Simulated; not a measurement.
Reactions of C4H6O2 (`C=CCOC=O`).

Program: an electronic-structure code. Geometries: PBE0-D4/def2-TZVP. ΔE: electronic, gas phase. CCSD(T)/CBS is the MP2 limit (def2-TZVPP, def2-QZVPP) plus CCSD(T) − MP2 in def2-TZVPP, frozen cores. This one scheme is used for every species. Functionals use def2-TZVPP. For Ti outer-core shells are correlated without core-valence functions, which leaves a few kJ/mol of doubt a bond. Scalar relativity is left out up to krypton. Each species was taken in one conformer, which may not be the lowest.

| reaction | ωB97M-V (eV) | r2SCAN-D4 (eV) | CCSD(T)/CBS(def2) (eV) |
| --- | --- | --- | --- |
| `C=CCOC=O` + `C=O` → `C=CCC=O` + `O=CO` | -0.71 | -0.73 | -0.69 |
| `C=CCOC=O` → `C#COC(C)O` | 1.74 | 1.83 | 1.72 |
| `C=CCOC=O` → `C=C(O)CC=O` | 0.18 | 0.20 | 0.18 |
| `C=CCOC=O` + `NCF` → `O=CNCF` + `C=CCO` | 0.11 | 0.11 | 0.10 |
| `C=CCOC=O` + H₂ → `COC=O` + `C=C` | -0.47 | -0.44 | -0.46 |
| `C=CCOC=O` + `[OH][Ti]([Cl])([Cl])[Cl]` → `C=C[O][Ti]([Cl])([Cl])[Cl]` + `COC=O` | 0.22 | 0.10 | 0.19 |
| `C=CCOC=O` + CH₄ → `CC=O` + `C=CCO` | 0.66 | 0.74 | 0.61 |
| `C=CCOC=O` → `COC1C=CO1` | 1.68 | 1.72 | 1.70 |
| `C=CCOC=O` → `C=CC(=O)OC` | -0.26 | -0.30 | -0.25 |
| `C=CCOC=O` → `O=C1CCCO1` | -1.05 | -1.07 | -0.98 |

Largest T1 diagnostic: 0.024, for `[OH][Ti]([Cl])([Cl])[Cl]`.

Wall-clock times of runs on species here: PBE0-D4/def2-TZVP vibrational analysis (15 runs), 0.15 s to 6.3 min each. They ran on 2 to 4 threads of various AMD EPYC, Arm Neoverse and Intel Xeon processors (where recorded). Some shared hosts; development build.
